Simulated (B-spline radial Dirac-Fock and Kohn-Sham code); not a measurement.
Compton profile of Md¹³⁺

System: the Md¹³⁺ ion, 1s2 2s2 2p6 3s2 3p6 3d10 4s2 4p6 4d10 4f14 5s2 5p6 5d10 5f6 6s2 6p2.

Input of the calculation (task.json; shells as n, l, electrons):

```json
{"items": [{
  "Z": 101,
  "q": 13,
  "cfg": [[1, 0, 2], [2, 0, 2], [2, 1, 6], [3, 0, 2], [3, 1, 6], [3, 2, 10], [4, 0, 2], [4, 1, 6], [4, 2, 10], [4, 3, 14], [5, 0, 2], [5, 1, 6], [5, 2, 10], [5, 3, 6], [6, 0, 2], [6, 1, 2]],
  "A": 258,
  "rrms": 5.8921,
  "do": ["scatter"],
  "s": [0.0, 0.06, 0.07, 0.09, 0.11, 0.14, 0.17, 0.21, 0.25, 0.31, 0.38, 0.46, 0.57, 0.7, 0.86, 1.05, 1.29, 1.58, 1.94, 2.38, 2.92, 3.59, 4.4],
  "pz": [0, 0.1, 0.2, 0.3, 0.4, 0.5, 0.6, 0.8, 1.0, 1.2, 1.4, 1.6, 1.8, 2.0, 2.5, 3.0, 4.0, 5.0, 7.0, 10.0, 15.0, 20.0, 30.0, 40.0, 60.0, 100.0],
  "hv_scatter": [1000, 10000, 17479.3, 30000, 50000, 200000, 500000, 1000000]
}]}
```

Command: `python xray_run.py task.json out`

These are calculated numbers from a B-spline atomic structure program; the model is the impulse approximation on Dirac-Fock orbitals of the configuration average with a finite nucleus. pz is in atomic units of momentum; subshell profiles are per electron, for a selection of subshells; open shells are spread over both j values by their weights.

```csv
pz,J total,J 2p3/2,J 3p3/2,J 4s1/2,J 6p3/2
0,6.582,0.0137,0.0337,0.0981,0.271
0.2,6.556,0.0137,0.0337,0.0979,0.270
0.3,6.524,0.0137,0.0337,0.0977,0.270
0.4,6.480,0.0137,0.0337,0.0973,0.269
0.5,6.424,0.0137,0.0337,0.0968,0.266
0.6,6.358,0.0137,0.0337,0.0963,0.262
0.8,6.200,0.0137,0.0337,0.0948,0.248
1,6.016,0.0137,0.0337,0.0930,0.224
1.2,5.820,0.0137,0.0337,0.0909,0.193
1.4,5.624,0.0137,0.0337,0.0884,0.157
1.6,5.434,0.0137,0.0337,0.0857,0.121
1.8,5.254,0.0137,0.0337,0.0827,0.0886
2,5.084,0.0137,0.0337,0.0794,0.0634
2.5,4.673,0.0137,0.0336,0.0706,0.0315
3,4.233,0.0137,0.0335,0.0613,0.0265
4,3.300,0.0137,0.0332,0.0432,0.0212
5,2.578,0.0136,0.0326,0.0285,0.00906
7,1.848,0.0136,0.0303,0.0134,0.00316
10,1.223,0.0134,0.0240,0.0107,0.00165
15,0.6232,0.0128,0.0116,0.00593,0.000352
20,0.3606,0.0115,0.00419,0.00164,0.000251
30,0.1489,0.00794,0.00149,0.00100,3.23e-05
40,0.07318,0.00469,0.00135,0.000449,2.44e-05
60,0.02451,0.00136,0.000498,4.41e-05,1.07e-05
100,0.006141,0.000128,4.57e-05,2.74e-05,< 1e-6
```

J(0) = 6.582. The 6s1/2 subshell gives the largest part, 11 %.

Mean momentum ⟨p⟩ by subshell (a.u.): 1s1/2 135, 2s1/2 47.9, 2p1/2 61.5, 2p3/2 46.2, 3s1/2 23.2, 3p1/2 27.6, 3p3/2 23.0, 3d3/2 27.6, 3d5/2 26.4, 4s1/2 12.5, 4p1/2 14.1, 4p3/2 12.3, 4d3/2 13.9, 4d5/2 13.3, 4f5/2 14.8, 4f7/2 14.5, 5s1/2 6.57, 5p1/2 7.10, 5p3/2 6.25, 5d3/2 6.56, 5d5/2 6.33, 5f5/2 6.04, 5f7/2 5.94, 6s1/2 3.46, 6p1/2 3.64, 6p3/2 3.26.
